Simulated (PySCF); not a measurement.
# Correlation energy of Tl⁻ (thallium, charge -1)

[Xe] 4f14 5d10 6s2 6p2, high-spin 3P determinant. All numbers are calculated (PySCF 2.14, a scalar-relativistic core potential, in aug-cc-pwCVTZ-PP with ECP60MDF (8s7p6d4f1g, 96 functions)). Frozen: 5s2 5p6 5d10; 4 electrons correlated.

| level | correlation energy (mhartree) |
| --- | --- |
| CCSD | -46.62 |
| (T) | -1.60 |
| CCSD(T) | -48.22 |

Diagnostics: T1 = 0.012, D1 = 0.0269, largest double amplitude 0.073.

Spin-orbit coupling is strong in this species (close to jj coupling), so the high-spin LS determinant is a model state, not a physical level.

Cost of the coupled-cluster step: of the order of 28 core-seconds, for 4 correlated electrons.

Iterations:

```
CC2 = 0
CCSD nocc = (np.int64(3), np.int64(1)), nmo = (87, 87)
frozen orbitals [[0, 1, 2, 3, 4, 5, 6, 7, 8], [0, 1, 2, 3, 4, 5, 6, 7, 8]]
max_cycle = 100
direct = 0
conv_tol = 1e-08
conv_tol_normt = 1e-06
diis_space = 8
diis_start_cycle = 0
Init t2, MP2 energy = -0.0367853999953855
Init E_corr(UCCSD) = -0.0367854001686321
cycle = 1  E_corr(UCCSD) = -0.0435851803206152  dE = -0.00679978015  norm(t1,t2) = 0.0504004
cycle = 2  E_corr(UCCSD) = -0.0455129949570564  dE = -0.00192781464  norm(t1,t2) = 0.0190659
cycle = 3  E_corr(UCCSD) = -0.0466234766454542  dE = -0.00111048169  norm(t1,t2) = 0.00864155
cycle = 4  E_corr(UCCSD) = -0.0466089349575493  dE = 1.45416879e-05  norm(t1,t2) = 0.00199692
cycle = 5  E_corr(UCCSD) = -0.0466167383593277  dE = -7.80340178e-06  norm(t1,t2) = 0.000630189
cycle = 6  E_corr(UCCSD) = -0.0466135782787914  dE = 3.16008054e-06  norm(t1,t2) = 0.000198117
cycle = 7  E_corr(UCCSD) = -0.0466156005278349  dE = -2.02224904e-06  norm(t1,t2) = 5.28318e-05
cycle = 8  E_corr(UCCSD) = -0.0466152771358085  dE = 3.23392026e-07  norm(t1,t2) = 1.49102e-05
cycle = 9  E_corr(UCCSD) = -0.04661515135403  dE = 1.25781779e-07  norm(t1,t2) = 3.31891e-06
cycle = 10  E_corr(UCCSD) = -0.0466152012383728  dE = -4.98843429e-08  norm(t1,t2) = 8.19911e-07
cycle = 11  E_corr(UCCSD) = -0.0466152035089802  dE = -2.27060732e-09  norm(t1,t2) = 2.64713e-07
UCCSD converged
E(UCCSD) = -171.5616750204711  E_corr = -0.04661520350898016
UCCSD(T) correction = -0.00159825365221099
```

Spin-orbit coupling is strong in this species, so the high-spin LS determinant is a model state.
